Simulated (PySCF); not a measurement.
Job file and geometry (Å, from GFN2-xTB) of an NMR shielding run on `C[C@@H]1CCOC[C@@H](Cl)[GeH2]1`, C6H13ClGeO, GIAO PBE0/pcSseg-1 NMR shielding, non-relativistic, gas phase (PySCF); density fitting, a coarse starting grid and PySCF grid level 2 are the driver's defaults:

```
$ OMP_NUM_THREADS=1 python probes_run.py task.json out

{"job": {"kind": "nmr", "xc": "PBE0", "basis": "pcSseg-1"}, "charge": 0, "multiplicity": 1}
C     -2.581743    -0.823189    -0.335802
C     -1.223259    -0.321710     0.141573
C     -1.097351     1.182867    -0.066798
C      0.302660     1.682424     0.270831
O      1.209327     1.185743    -0.702911
C      2.352142     0.524581    -0.215988
C      2.010589    -0.911037     0.147938
Cl     1.749873    -1.112617     1.901719
Ge     0.260527    -1.333275    -0.743476
H     -2.710630    -0.622759    -1.398168
H     -2.669048    -1.897213    -0.179055
H     -3.385403    -0.327110     0.207230
H     -1.136208    -0.529671     1.213774
H     -1.827607     1.711202     0.550353
H     -1.294132     1.422797    -1.113761
H      0.586855     1.353657     1.274404
H      0.333653     2.780033     0.238024
H      2.809204     1.071779     0.616840
H      3.050280     0.514427    -1.057806
H      2.828976    -1.584821    -0.097028
H      0.032927    -2.815304    -0.524161
H      0.387958    -1.131417    -2.229267
```

**Question.** Write the output of this run.

**Answer.** 
```
coarse grid: 82128 points
cycle   1  E = -2847.7092886569  dE =  3.738e-01  |g| = 1.018e+00  |ddm| = 4.240e+00
cycle   2  E = -2847.6233529873  dE =  8.594e-02  |g| = 1.186e+00  |ddm| = 1.527e+00
cycle   3  E = -2847.8142504324  dE = -1.909e-01  |g| = 1.889e-01  |ddm| = 1.072e+00
cycle   4  E = -2847.8201636258  dE = -5.913e-03  |g| = 6.787e-02  |ddm| = 1.824e-01
cycle   5  E = -2847.8207837777  dE = -6.202e-04  |g| = 9.840e-03  |ddm| = 5.582e-02
cycle   6  E = -2847.8208020585  dE = -1.828e-05  |g| = 3.245e-03  |ddm| = 1.265e-02
cycle   7  E = -2847.8208043252  dE = -2.267e-06  |g| = 9.237e-04  |ddm| = 3.602e-03
final grid: 173080 points
cycle   8  E = -2847.8208755570  dE = -1.264e-08  |g| = 1.161e-03  |ddm| = 3.289e-03
cycle   9  E = -2847.8208752688  dE =  2.882e-07  |g| = 1.595e-03  |ddm| = 2.651e-03
cycle  10  E = -2847.8208758858  dE = -6.170e-07  |g| = 8.494e-05  |ddm| = 1.510e-03
cycle  11  E = -2847.8208758872  dE = -1.449e-09  |g| = 2.305e-05  |ddm| = 9.810e-05
cycle  12  E = -2847.8208758873  dE = -6.139e-11  |g| = 5.327e-06  |ddm| = 1.894e-05
converged SCF energy = -2847.8208758873

GIAO shielding tensors (ppm)
atom      isotropic    diamagn.    paramagn.     s11        s22        s33       span
  0 C      166.938     244.089     -77.151    152.384    160.201    188.228     35.844
  1 C      163.283     247.582     -84.299    151.315    165.604    172.931     21.616
  2 C      145.363     247.555    -102.192    130.547    145.963    159.579     29.032
  3 C      111.405     245.518    -134.113     78.665     99.096    156.455     77.790
  4 O      260.607     398.991    -138.384    210.187    268.097    303.537     93.350
  5 C      106.715     241.267    -134.553     84.692    100.238    135.214     50.522
  6 C      127.189     255.161    -127.972    103.825    135.218    142.524     38.699
  7 Cl     809.051    1148.257    -339.206    582.710    818.632   1025.813    443.103
  8 Ge    1454.448    2753.659   -1299.211   1337.583   1443.632   1582.129    244.546
  9 H       30.679      28.939       1.740     26.089     28.764     37.185     11.096
 10 H       30.256      28.405       1.851     24.616     28.664     37.487     12.870
 11 H       30.196      27.915       2.281     25.281     27.240     38.067     12.787
 12 H       29.793      31.607      -1.814     25.063     29.949     34.367      9.304
 13 H       29.998      30.610      -0.611     25.276     27.894     36.826     11.550
 14 H       30.127      31.250      -1.123     26.324     28.423     35.632      9.308
 15 H       27.944      30.476      -2.532     25.118     27.707     31.006      5.888
 16 H       27.342      28.550      -1.208     21.769     26.416     33.841     12.072
 17 H       27.937      28.477      -0.540     22.877     28.008     32.927     10.051
 18 H       27.411      28.465      -1.054     22.122     26.507     33.604     11.482
 19 H       27.660      32.288      -4.628     22.495     26.856     33.630     11.134
 20 H       27.752      30.079      -2.327     21.047     22.861     39.347     18.300
 21 H       27.373      29.988      -2.616     21.116     22.247     38.755     17.639
```

Relativistic effects, spin–orbit coupling among them, are left out; they matter for Ge and for the light atoms bonded to it.

Size and cost of the density-fitted run: 249 basis functions, 86 s wall time on 1 thread of an Arm Neoverse V1, shared host; peak memory 1.1 GiB.
